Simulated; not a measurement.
Reaction (cleavage of the Si–Si bond): `[SiH3][SiH]1NCS1` + `CO[AsH2]` → `CO[AsH][SiH3]` + `C1N[SiH2]S1`

Program: an electronic-structure code. Geometries: PBE0-D4/def2-TZVP. ΔE: electronic, gas phase. CCSD(T)/CBS is the MP2 limit (def2-TZVPP, def2-QZVPP) plus CCSD(T) − MP2 in def2-TZVPP, frozen cores. DFT in def2-TZVPP. B3LYP here is the variant with VWN-RPA as its local correlation; programs differ in this. For As outer-core shells are correlated without core-valence functions, which leaves a few kJ/mol of doubt a bond. Scalar relativity is left out up to krypton. One conformer a species, not always the lowest.

```tsv
level	ΔE (kJ/mol)
B3LYP-D4	-14.9
ωB97X-V	-14.7
ωB97M-V	-18.5
PBE	-10.7
HF/def2-TZVPP	-22.2
HF/def2-QZVPP	-22.4
SCS-MP2/def2-QZVPP	-21.7
MP2/CBS(def2)	-23.1
```

**Question.** What does CCSD(T)/CBS give? (Best estimate.)

**Answer.** Computed: -17.6 kJ/mol. The listed levels differ from it by 2.7, 2.9, -0.9, 6.9, -4.6, -4.8, -4.1, -5.5 kJ/mol.

Largest T1 diagnostic among the species: 0.012.

CCSD(T)/CBS has its own doubt, a few kJ/mol and more with outer-core shells, so smaller differences from it don't rank the levels.

Wall-clock times of runs on species here (8 to 12 atoms): PBE0-D4/def2-TZVPP single point (4 runs), 2.4 to 8 s each on 2 to 4 threads; PBE0-D4/def2-TZVP vibrational analysis (3 runs), 78 s to 13 min each on 2 threads. They ran on Arm Neoverse V1 or Arm Neoverse V2 (where recorded). Some hosts were shared with other jobs. The program was a development build.
